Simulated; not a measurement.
Values are calculated unless marked as measured or tabulated.
Species: At I. Configuration: [Hg] 6p5. Code: a radial shooting solver on a logarithmic mesh with Libxc functionals. Model: scalar-relativistic Kohn-Sham, XLYP, spin-polarised, spherical densities, finite nucleus; open shells are filled with parallel spins first (spin-orbit coupling, left out, can overturn this in heavy ions); Fermi nuclear charge, rms radius 5.5391 fm.

Normalised radial functions P(r) = r R(r), r in bohr:

r,5p down,6p up
0.001266,0.0052,0.0016
0.002013,0.0110,0.0034
0.003176,0.0229,0.0071
0.005011,0.0468,0.0145
0.007905,0.0920,0.0286
0.01257,0.1708,0.0531
0.01984,0.2758,0.0857
0.0313,0.3479,0.1080
0.04938,0.2350,0.0726
0.07853,-0.1791,-0.0564
0.1239,-0.4855,-0.1500
0.1955,0.0541,0.0214
0.3084,0.7069,0.2146
0.4866,-0.1886,-0.0907
0.774,-1.2488,-0.3192
1.221,-0.7720,0.1929
1.927,-0.1424,0.6763
3.04,-0.0065,0.5559
4.835,0.0000,0.2071
7.628,0.0000,0.0336

5p down: eigenvalue -116.60 eV, 3 radial nodes at r = 0.0662, 0.190, 0.459 bohr, <r> = 0.895 bohr, 90 % of the charge inside 1.28 bohr. 6p up: eigenvalue -6.756 eV, 4 radial nodes at r = 0.0660, 0.189, 0.445, 1.07 bohr, <r> = 2.64 bohr, 90 % of the charge inside 3.96 bohr.

Cost: the run behind this needed 0.42 s on one thread (processor not recorded).
